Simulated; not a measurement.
**Energy profile**

The step: C₃H₉Al ([CH3][Al]([CH3])[CH3]) + C₂H₂ (C#C) → C₅H₁₁Al ([CH3][CH][CH][Al]([CH3])[CH3]); bonds formed: Al1–C5, C2–C6; bonds broken: Al1–C2 (atoms numbered as in the saddle structure below).

```xyz
17
angstrom
Al -0.0676 -0.3283 0.1434
C 0.1664 1.7397 -0.0540
C -1.9768 -0.6862 0.4334
C 1.3502 -0.9764 1.3379
C 0.4288 -0.7517 -1.8180
C 0.5477 0.4886 -1.8576
H -0.5630 2.3224 -0.6145
H 1.1615 2.1721 -0.1457
H -0.1165 1.8102 1.0093
H -2.3044 -0.2848 1.3989
H -2.1955 -1.7583 0.4427
H -2.6024 -0.2299 -0.3394
H 2.3432 -0.6571 1.0082
H 1.2047 -0.5954 2.3549
H 1.3615 -2.0686 1.4049
H 0.5124 -1.6437 -2.4115
H 0.7498 1.4471 -2.2934
```

Electronic energies by CCSD(T) at an estimated basis limit (MP2 extrapolated from triple and quadruple zeta, plus CCSD(T) − MP2 in triple zeta), on PBE0-D4/def2-TZVP structures; C₅H₁₁Al, singlet; no counterpoise correction. Program: an electronic-structure code. Basis: def2-TZVPP and def2-QZVPP. Cores are frozen in the correlated methods. Extrapolation: Hartree–Fock as exp(−7.88 √X), correlation as X^−2.97.

Give the profile in kcal/mol, counted from the separated reactants. (To be estimated.)

Computed:
```tsv
point	kcal/mol
separated: C₃H₉Al (linked as [CH3][Al]([CH3])[CH3]; Al1, C2, C3, C4, H7, H8, H9, H10, H11, H12, H13, H14, H15; singlet) + C₂H₂ (linked as [CH][CH]; C5, C6, H16, H17; singlet)	0.00
start structure	-7.94
saddle	12.73
end structure	-39.03
```

The T1 diagnostic stays at or below 0.016.

For scale, one of the runs: CCSD(T)/def2-TZVPP, 351 basis functions, launched by `dft run in.yaml --threads 4 --pin off --events-out ev --progress --plain --max-ram 46080MiB --backend cuda --devices 0, --max-vram 37GiB`. Time: 6.5 s of wall clock on 4 CPU threads of an AMD EPYC 7R13 and a share of one NVIDIA H100; the host was shared. Peak host memory: 0.9 GiB.
